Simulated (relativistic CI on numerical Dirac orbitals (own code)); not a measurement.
**Line list: Forbidden lines, Cf⁴¹⁺**

Method of calculation: Dirac-Coulomb-Breit CI, KLI orbitals optimised for each configuration, QED by a radiative potential, unscaled Slater integrals (own radial code, finite nucleus).

CI space (outside the closed core [Ar] 3d10): 4s2 4p6 4d10 4f11, 4s2 4p6 4d9 4f12, 4s2 4p6 4d10 4f10 5s, 4s2 4p6 4d8 4f13, 4s2 4p6 4d10 4f9 5s2, 4s2 4p6 4d10 4f10 5p, 4s2 4p5 4d10 4f12, 4s2 4p6 4d10 4f10 5d, 4s 4p6 4d10 4f12, 4s2 4p4 4d10 4f13, 4s2 4p5 4d9 4f13, 4p6 4d10 4f13, 4s 4p6 4d9 4f13, 4s 4p6 4d10 4f11 5s, 4s 4p5 4d10 4f13, 4p6 4d10 4f12 5s. Levels of other configurations are missing.

```csv
λ vac (Å),Lower,Upper,Type,A (s⁻¹),E lower (cm⁻¹),E upper (cm⁻¹)
357.54,4s2 4p6 4d10 4f11 2G°_9/2 [2],4s2 4p6 4d10 4f11 2G°_7/2 [25],M1,1.10e+03,38664,318354
407.91,4s2 4p6 4d10 4f11 4I°_15/2 [1],4s2 4p6 4d10 4f11 2L°_17/2 [19],M1,2.02e+03,0,245152
410.92,4s2 4p6 4d10 4f11 2G°_9/2 [2],4s2 4p6 4d10 4f11 2H°_9/2 [22],M1,3.64e+03,38664,282023
436.59,4s2 4p6 4d10 4f11 4I°_15/2 [1],4s2 4p6 4d10 4f11 2I°_13/2 [16],M1,3.26e+03,0,229047
437.90,4s2 4p6 4d10 4f11 2H°_11/2 [3],4s2 4p6 4d10 4f11 2H°_9/2 [22],M1,2.94e+03,53659,282023
478.16,4s2 4p6 4d10 4f11 2D°_5/2 [5],4s2 4p6 4d10 4f11 2G°_7/2 [25],M1,1.29e+03,109218,318354
503.54,4s2 4p6 4d10 4f11 2G°_9/2 [2],4s2 4p6 4d10 4f11 2I°_11/2 [17],M1,1.10e+03,38664,237259
526.17,4s2 4p6 4d10 4f11 4I°_15/2 [1],4s2 4p6 4d10 4f11 2K°_15/2 [12],M1,3.80e+04,0,190053
542.55,4s2 4p6 4d10 4f11 2F°_7/2 [7],4s2 4p6 4d10 4f11 2G°_7/2 [25],M1,8.98e+03,134039,318354
544.66,4s2 4p6 4d10 4f11 2H°_11/2 [3],4s2 4p6 4d10 4f11 2I°_11/2 [17],M1,2.03e+04,53659,237259
570.16,4s2 4p6 4d10 4f11 2H°_11/2 [3],4s2 4p6 4d10 4f11 2I°_13/2 [16],M1,3.18e+03,53659,229047
603.72,4s2 4p6 4d10 4f11 2G°_9/2 [2],4s2 4p6 4d10 4f11 4G°_9/2 [13],M1,4.27e+03,38664,204304
629.21,4s2 4p6 4d10 4f11 2P°_3/2 [4],4s2 4p6 4d10 4f11 2P°_1/2 [15],M1,3.38e+04,62611,221540
653.05,4s2 4p6 4d10 4f11 4I°_13/2 [6],4s2 4p6 4d10 4f11 4I°_11/2 [23],M1,1.16e+05,131041,284169
660.34,4s2 4p6 4d10 4f11 2H°_9/2 [8],4s2 4p6 4d10 4f11 2G°_7/2 [25],M1,8.91e+03,166916,318354
663.81,4s2 4p6 4d10 4f11 2H°_11/2 [3],4s2 4p6 4d10 4f11 4G°_9/2 [13],M1,4.70e+04,53659,204304
668.81,4s2 4p6 4d10 4f11 2P°_3/2 [4],4s2 4p6 4d10 4f11 2D°_5/2 [14],M1,2.19e+04,62611,212130
675.75,4s2 4p6 4d10 4f11 2F°_7/2 [7],4s2 4p6 4d10 4f11 2H°_9/2 [22],M1,2.81e+03,134039,282023
702.78,4s2 4p6 4d10 4f11 2G°_9/2 [2],4s2 4p6 4d10 4f11 4F°_7/2 [10],M1,5.51e+04,38664,180957
709.79,4s2 4p6 4d10 4f11 2H°_9/2 [8],4s2 4p6 4d10 4f11 4I°_9/2 [24],M1,4.88e+04,166916,307803
720.34,4s2 4p6 4d10 4f11 2G°_9/2 [2],4s2 4p6 4d10 4f11 4G°_11/2 [9],M1,7.43e+03,38664,177488
727.81,4s2 4p6 4d10 4f11 4F°_7/2 [10],4s2 4p6 4d10 4f11 2G°_7/2 [25],M1,7.67e+03,180957,318354
730.37,4s2 4p6 4d10 4f11 2D°_5/2 [5],4s2 4p6 4d10 4f11 4G°_5/2 [21],M1,1.19e+04,109218,246135
732.75,4s2 4p6 4d10 4f11 2D°_5/2 [5],4s2 4p6 4d10 4f11 4D°_7/2 [20],M1,1.77e+04,109218,245690
753.35,4s2 4p6 4d10 4f11 2D°_5/2 [5],4s2 4p6 4d10 4f11 4D°_3/2 [18],M1,4.99e+04,109218,241959
763.12,4s2 4p6 4d10 4f11 4I°_15/2 [1],4s2 4p6 4d10 4f11 4I°_13/2 [6],M1,7.19e+04,0,131041
767.37,4s2 4p6 4d10 4f11 4G°_11/2 [9],4s2 4p6 4d10 4f11 4I°_9/2 [24],M1,3.55e+04,177488,307803
779.71,4s2 4p6 4d10 4f11 2G°_9/2 [2],4s2 4p6 4d10 4f11 2H°_9/2 [8],M1,3.31e+04,38664,166916
807.57,4s2 4p6 4d10 4f11 2H°_11/2 [3],4s2 4p6 4d10 4f11 4G°_11/2 [9],M1,1.56e+04,53659,177488
807.68,4s2 4p6 4d10 4f11 2P°_3/2 [4],4s2 4p6 4d10 4f11 4S°_3/2 [11],M1,4.12e+04,62611,186422
852.86,4s2 4p6 4d10 4f11 2H°_9/2 [8],4s2 4p6 4d10 4f11 4I°_11/2 [23],M1,3.78e+03,166916,284169
868.76,4s2 4p6 4d10 4f11 2H°_9/2 [8],4s2 4p6 4d10 4f11 2H°_9/2 [22],M1,3.17e+03,166916,282023
876.81,4s2 4p6 4d10 4f11 4G°_9/2 [13],4s2 4p6 4d10 4f11 2G°_7/2 [25],M1,2.14e+03,204304,318354
882.95,4s2 4p6 4d10 4f11 2H°_11/2 [3],4s2 4p6 4d10 4f11 2H°_9/2 [8],M1,1.39e+04,53659,166916
892.09,4s2 4p6 4d10 4f11 2F°_7/2 [7],4s2 4p6 4d10 4f11 4G°_5/2 [21],M1,3.23e+04,134039,246135
895.65,4s2 4p6 4d10 4f11 2F°_7/2 [7],4s2 4p6 4d10 4f11 4D°_7/2 [20],M1,1.00e+04,134039,245690
937.37,4s2 4p6 4d10 4f11 4G°_11/2 [9],4s2 4p6 4d10 4f11 4I°_11/2 [23],M1,8.66e+03,177488,284169
941.40,4s2 4p6 4d10 4f11 2D°_5/2 [14],4s2 4p6 4d10 4f11 2G°_7/2 [25],M1,2.84e+03,212130,318354
956.62,4s2 4p6 4d10 4f11 4G°_11/2 [9],4s2 4p6 4d10 4f11 2H°_9/2 [22],M1,2.14e+03,177488,282023
1020.3,4s2 4p6 4d10 4f11 4I°_13/2 [6],4s2 4p6 4d10 4f11 2I°_13/2 [16],M1,6.55e+02,131041,229047
1292.3,4s2 4p6 4d10 4f11 2H°_11/2 [3],4s2 4p6 4d10 4f11 4I°_13/2 [6],M1,1.78e+03,53659,131041
1295.3,4s2 4p6 4d10 4f11 2D°_5/2 [5],4s2 4p6 4d10 4f11 4S°_3/2 [11],M1,2.42e+03,109218,186422
1393.9,4s2 4p6 4d10 4f11 2D°_5/2 [5],4s2 4p6 4d10 4f11 4F°_7/2 [10],M1,1.40e+03,109218,180957
1423.2,4s2 4p6 4d10 4f11 2F°_7/2 [7],4s2 4p6 4d10 4f11 4G°_9/2 [13],M1,3.45e+03,134039,204304
2153.0,4s2 4p6 4d10 4f11 4I°_13/2 [6],4s2 4p6 4d10 4f11 4G°_11/2 [9],M1,1.60e+03,131041,177488
```

Terms are leading LS components. Brackets give the number of a level in order of energy, since labels repeat. The list gives strong lines, with weight on those to low levels, among the lowest 200 of 2710 levels, so that lines to higher ones, which can be the strongest, are missing. Levels whose partners in the same complex of configurations lie outside the list can be far off, and so can their lines. Rates are taken at the computed energies, electric ones in the length gauge.

At this charge energies of transitions that change n are usually good to better than 1 %, and those within a shell (Δn = 0) to a few per cent.

LS names give the leading component of a level, which can be under half, so a name can repeat, a term be missing and a line seem to break the LS rules.

The run behind this took 1.9 s (wall time) on one thread (processor not recorded).
